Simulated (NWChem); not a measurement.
|  | SMILES | formula | geometry optimised at |
|---|---|---|---|
| A | [Br][InH][F] | InHBrF | PBE0/def2-SVP |
| B | F[SiH](F)Cl | SiHClF2 | PBE0/def2-SVP |
| C | [GeH]([F])([Cl])[F] | GeHClF2 | PBE0/def2-SVP |
| D | [SnH]([F])([F])[Cl] | SnHClF2 | PBE0/def2-SVP |

Problem. Rank by static isotropic polarisability, lowest first, as NWChem gives it at PBE0/def2-SVPD; def2 core potentials past Kr.

Solution. B (37.6 bohr³), C (41.8 bohr³), D (49.8 bohr³), A (56.6 bohr³)
